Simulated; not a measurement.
An input meant for the cluster Cs₂Br₂ (charge 0, singlet; atoms displaced at random, 0.15 Å in each coordinate).

```yaml
crystal:
  periodic: [true, true, true]
  atoms:
    - {symbol: Cs, position_ang: [-1.360146, 0.785775, 2.090484]}
    - {symbol: Cs, position_ang: [1.251331, -0.560310, -2.032139]}
    - {symbol: Br, position_ang: [-0.722055, 2.102308, -1.131352]}
    - {symbol: Br, position_ang: [0.676827, -1.775255, 1.131797]}
basis:
  gaussian: {orbitals: def2-mTZVP}
hamiltonian: {xc: {name: PBEsol}, dispersion: d3bjatm, pseudopotentials: {relativity: scalar}}
scf: {omitted_lower_state_checks: [starts]}
output: {forces: true}
```

```sh
$ dft run in.yaml --threads 4 --pin off --events-out ev --progress --plain --max-ram 3916MiB
```

Shortened log:

```
Error: YAML parse error: error: line 2 column 3: crystal: missing field `lattice` (a structure is typed as `lattice` and `atoms`, a molecule's as `atoms` in Å alone, or read from a run's directory, `checkpoint`)
 --> <input>:2:3
1 | crystal:
2 |   periodic: [true, true, true]
3 |   atoms:
4 |     - {symbol: Cs, position_ang: [-1.360146, 0.785775, 2.090484]}
```

In this input the species is marked periodic without a cell. The program refused the input.

Run time: the calculation behind this (4 atoms in its input) lasted 0.05 s of wall time on 4 threads of Arm Neoverse N1. The host was shared, so the time is rough. The program was a development build.
